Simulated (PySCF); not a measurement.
Predicted microwave data (PBE0-D3(BJ)/def2-SVP geometry optimisation, gas phase in PySCF 2.14.0) for one isomer of C9H9NS:

```
Rotational constants : A = 2536, B = 638.5, C = 513.4 MHz
Dipole components    : |μa| = 0.02 D, |μb| = 0.76 D, |μc| = 0.01 D
Inertial defect      : -6.35 u·Å²
κ                    : -0.88
```

Question: Which structure is it? (One computed conformer of each.)
A. `[CH3:1][CH2:2][c:3]1[cH:4][cH:5][c:6]2[s:7][cH:8][n:9][c:10]2[cH:11]1` with C1–C2–C3–C4 -87°
B. 2,5-dimethylbenzothiazole, `Cc1ccc2sc(C)nc2c1`
C. `[CH3:1][CH2:2][c:3]1[cH:4][c:5]2[cH:6][cH:7][s:8][c:9]2[cH:10][n:11]1` with C1–C2–C3–C4 -118°
D. `[CH:1]#[C:2][C@@:3]([CH:4]=[CH2:5])([CH2:6][CH3:7])[C:8](=[S:9])[C:10]#[N:11]` with C2–C3–C4–C5 -142°, C2–C3–C6–C7 -174°, C2–C3–C8–S9 -109°

Answer: B. It is Cc1ccc2sc(C)nc2c1, an asymmetric top. The candidates at the same level (rigid rotor, commonest isotopes):

```csv
SMILES,A (MHz),B (MHz),C (MHz),μa (D),μb (D),μc (D),Δ (u·Å²),point group,rotor
C#C[C@@](C=C)(CC)C(=S)C#N,1013,912.0,803.2,3.35,0.89,0.48,-423.67,C1,asymmetric top
Cc1ccc2sc(C)nc2c1,2536,638.5,513.4,0.02,0.76,0.01,-6.35,near Cs,asymmetric top
CCc1cc2ccsc2cn1,2762,581.3,497.8,1.28,1.85,0.15,-37.24,C1,near-prolate asymmetric top
CCc1ccc2scnc2c1,2593,588.2,502.3,0.54,1.22,0.10,-47.92,C1,near-prolate asymmetric top
```

`CCc1cc2ccsc2cn1` has B 9 % too low; `CCc1ccc2scnc2c1` has B 8 % too low; `C#C[C@@](C=C)(CC)C(=S)C#N` has A 60 % too low. No structure here is proved a minimum.

Timing: 4 timed runs behind this (PBE0-D3(BJ)/def2-SVP geometry optimisation; inputs of 20 atoms) needed 2.4 to 11 min of wall time each, on one thread of AMD EPYC 7R43 (where recorded). Some hosts were shared with other jobs, which can slow a run.
